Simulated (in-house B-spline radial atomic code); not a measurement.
Successive ionisation energies of plutonium; each step leads to the configuration of the next row (after the last: [Kr] 4d10 4f5/2(6) 4f7/2(6)). Dirac energy differences include first-order Breit, QED and recoil terms. NIST's values go from ground level to ground level; the uncertainty of those that are theory runs from under 0.1 % in few-electron ions to several per cent in heavy many-electron ones. Computed with an all-electron radial atomic-structure program (B-spline basis): Dirac-Hartree-Fock, jj configuration that fills j = l - 1/2 first, finite nuclei.

A number in brackets counts the electrons of a j subshell.

```tsv
ion	configuration	ionisation energy (eV)	tabulated value (eV)	tabulated kind	computed minus tabulated (eV)	highest orbital	largest mean radius (bohr)
Pu27+	[Kr] 4d10 4f14 5s2 5p1/2(2) 5p3/2(3)	841.5	850	tabulated theory	-8.5	5p3/2	0.67426
Pu28+	[Kr] 4d10 4f14 5s2 5p1/2(2) 5p3/2(2)	875.5	890	tabulated theory	-14.5	5p3/2	0.66977
Pu29+	[Kr] 4d10 4f14 5s2 5p1/2(2) 5p3/2(1)	909.8	930	tabulated theory	-20.2	5p3/2	0.66536
Pu30+	[Kr] 4d10 4f14 5s2 5p1/2(2)	?	?	tabulated theory	?	?	?
Pu31+	[Kr] 4d10 4f14 5s2 5p1/2(1)	1063.0	1070	tabulated theory	-7.0	5p1/2	0.60476
Pu32+	[Kr] 4d10 4f14 5s2	1165.6	1180	tabulated theory	-14.4	5s1/2	0.59023
Pu33+	[Kr] 4d10 4f14 5s1	1206.0	1220	tabulated theory	-14.0	5s1/2	0.58659
Pu34+	[Kr] 4d10 4f14	?	?	tabulated theory	?	?	?
Pu35+	[Kr] 4d10 4f5/2(6) 4f7/2(7)	1500.6	1420	tabulated theory	80.6	4f7/2	0.33885
```

(1) Fill in the row of Pu30+.

(2) Fill in the row of Pu34+.

## Answers

(1) ionisation energy (eV): 1023.9; tabulated value (eV): 1030; computed minus tabulated (eV): -6.1; highest orbital: 5p1/2; largest mean radius (bohr): 0.60902.

(2) ionisation energy (eV): 1434.8; tabulated value (eV): 1340; computed minus tabulated (eV): 94.8; highest orbital: 4f7/2; largest mean radius (bohr): 0.34092.

Run times: 10 timed runs behind this needed 0.61 to 1 s of wall time each (median 0.79 s), on one thread (processor not recorded).
